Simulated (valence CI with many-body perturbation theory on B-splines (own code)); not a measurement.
The numbers below are computed, except where a source is named.
Ladder of approximations for Bk XXXII

Level of theory: configuration interaction combined with many-body perturbation theory (CI+MBPT): six valence electrons over a frozen Dirac-Fock core [Kr] 4d10 4f14, radial functions for each j: 9 s, 9 p, 8 d, 6 f, 3 g, 1 h, with the one-electron correlation potential Σ1 (screened to all orders), the two-electron term Σ2, the three-electron term Σ3, Breit, model QED; selected single and double excitations, second order for the rest, scaled by the run's own slope (own B-spline code, finite nucleus).

The last digits are not significant, and no measured levels were compared; by estimate large intervals hold to a few tenths of a per cent, small ones and those within an open d or f shell to about a per cent. Among the levels kept, up to 320 cm⁻¹ of a level comes from second order outside the variational space, and about a tenth of that is noise between levels of different J, which matters for small intervals. The list stops below the first excitations out of the core.

Each rung adds one term. CI alone is the Dirac-Coulomb CI over the frozen core; QED comes last and gives the full result, which names the levels. Energies are above (5s^2 5p1/2^2 5p3/2^2) J=2 on the same rung, in eV.

Levels are named by their leading jj configuration (3d3/2^4 stands for four electrons in 3d with j = 3/2), which in mixed levels can hold well under half, so a name can repeat and another be missing.

| Level | CI alone | Σ1 | Σ2 | Σ3 | Breit | QED | Full |
| --- | --- | --- | --- | --- | --- | --- | --- |
| (5s^2 5p1/2^2 5p3/2^2) J=0 | 6.20 | +0.006 | -0.200 | -0.031 | +0.023 | 0.000 | 6.00 |
| (5s^2 5p1/2 5p3/2^3) J=1 | 95.79 | +0.730 | +0.669 | +0.034 | -1.029 | +0.039 | 96.23 |
| (5s^2 5p1/2 5p3/2^3) J=2 | 98.84 | +0.732 | +0.578 | +0.012 | -1.039 | +0.038 | 99.16 |
| (5s^2 5p1/2^2 5p3/2 5d3/2) J=2 | 118.22 | +0.313 | +0.195 | +0.025 | -0.231 | -0.215 | 118.31 |
| (5s^2 5p1/2^2 5p3/2 5d3/2) J=0 | 120.09 | +0.315 | +0.074 | +0.023 | -0.179 | -0.212 | 120.11 |
| (5s^2 5p1/2^2 5p3/2 5d3/2) J=1 | 120.54 | +0.319 | +0.048 | +0.023 | -0.211 | -0.217 | 120.51 |
| (5s^2 5p1/2^2 5p3/2 5d3/2) J=3 | 120.87 | +0.318 | +0.163 | +0.011 | -0.253 | -0.213 | 120.89 |
| (5s^2 5p1/2^2 5p3/2 5d5/2) J=4 | 136.62 | +0.461 | +0.186 | +0.034 | -0.482 | -0.170 | 136.65 |
| (5s^2 5p1/2^2 5p3/2 5d5/2) J=2 | 138.86 | +0.475 | +0.020 | +0.045 | -0.501 | -0.194 | 138.71 |
| (5s^2 5p1/2^2 5p3/2 5d5/2) J=3 | 146.92 | +0.477 | -0.777 | +0.014 | -0.501 | -0.175 | 145.96 |
| (5s^2 5p1/2^2 5p3/2 5d5/2) J=1 | 149.02 | +0.480 | -0.546 | -0.018 | -0.478 | -0.178 | 148.28 |
| (5s 5p1/2^2 5p3/2^3) J=2 | 176.34 | +0.762 | +0.349 | +0.039 | -0.437 | -0.792 | 176.26 |
| (5s 5p1/2^2 5p3/2^3) J=1 | 184.96 | +0.787 | -0.226 | +0.013 | -0.455 | -0.789 | 184.29 |
| (5s^2 5p3/2^4) J=0 | 197.14 | +1.462 | +1.160 | +0.019 | -2.035 | +0.074 | 197.82 |

The middle columns are the shifts that each term adds.

**Question.** How does the ionisation energy move along the ladder, and which term matters most?

**Answer.** CI alone 1025.3, + Σ1 1027.5, + Σ2 1028.6, + Σ3 1028.3, + Breit 1027.5, + QED 1027.3 eV. The largest step is Σ1, 2.2 eV. NIST lists 1040 ± 50 eV (theoretical).

Time and hardware: the calculation behind this took 8.7 min of wall time on one thread of Intel Xeon at 2.3 GHz. The host was shared with other jobs.
